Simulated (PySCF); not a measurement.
Isomers of C3H6S. All species are isolated molecules in the gas phase. One relaxed conformer stands for each flexible species; it need not be the lowest. Strings in code marks are SMILES.

The numbers are results of PBE-D3(BJ)/def2-TZVP // PBE0-D3(BJ)/def2-TZVP in PySCF 2.14.0, not measurements. All candidates: neutral, multiplicity 1. Excitations are Tamm–Dancoff values on a coarser integration grid. The basis has no diffuse functions, so Rydberg states are missing or too high.

```yaml
T1 excitation (TDA): 3.87 eV
LUMO: -0.83 eV
S1 excitation (TDA): 4.40 eV
```

Name which member has these values.
A. `C1CSC1`
B. `CCC=S` (C–C–C–S torsion 120°)
C. `C/C=C\S` (C–C–S–H torsion 0°)
D. `C=CCS` (C–C–C–S torsion -119°, C–C–S–H torsion 57°)

A, `C1CSC1`. The others give `C=CCS` (C–C–C–S torsion -119°, C–C–S–H torsion 57°): 4.20 eV, -1.13 eV, 4.70 eV; `CCC=S` (C–C–C–S torsion 120°): 1.86 eV, -3.03 eV, 2.39 eV; `C/C=C\S` (C–C–S–H torsion 0°): 3.82 eV, -0.73 eV, 5.06 eV
